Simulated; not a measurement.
Input:
A basis named .json is the Basis Set Exchange file of that set.

Input:
```yaml
crystal:
  periodic: [false, false, false]
  atoms:
    - {symbol: C, position_ang: [1.58127501, -0.59400284, -0.55015376]}
    - {symbol: C, position_ang: [0.84204229, 0.27288941, 0.17360442]}
    - {symbol: C, position_ang: [-0.57247051, 0.59247619, -0.21688990]}
    - {symbol: O, position_ang: [-1.52558098, -0.31873362, 0.40883161]}
    - {symbol: H, position_ang: [2.55341308, -0.76711291, -0.03601969]}
    - {symbol: H, position_ang: [1.14172926, 0.73889377, 1.13210057]}
    - {symbol: H, position_ang: [-0.66889557, 0.50859802, -1.30628459]}
    - {symbol: H, position_ang: [-0.89138258, 1.59414008, 0.09864707]}
    - {symbol: H, position_ang: [-1.03529703, -1.15282642, 0.40153930]}
basis:
  gaussian:
    orbitals: cc-pwCVTZ.json
total_charge: -1
magnetization: {spin_polarized: false}
correlation: {method: ccsd_t, electrons: outside_noble_gas}
```

Task: Which total energy does the run end on?

Result: -192.15558 Eh (CCSD(T)/cc-pwCVTZ). The run takes around 4 core-minutes (rough).

It need not be the lowest isomer of its formula. Whether it binds its extra electron was not tested at this geometry.
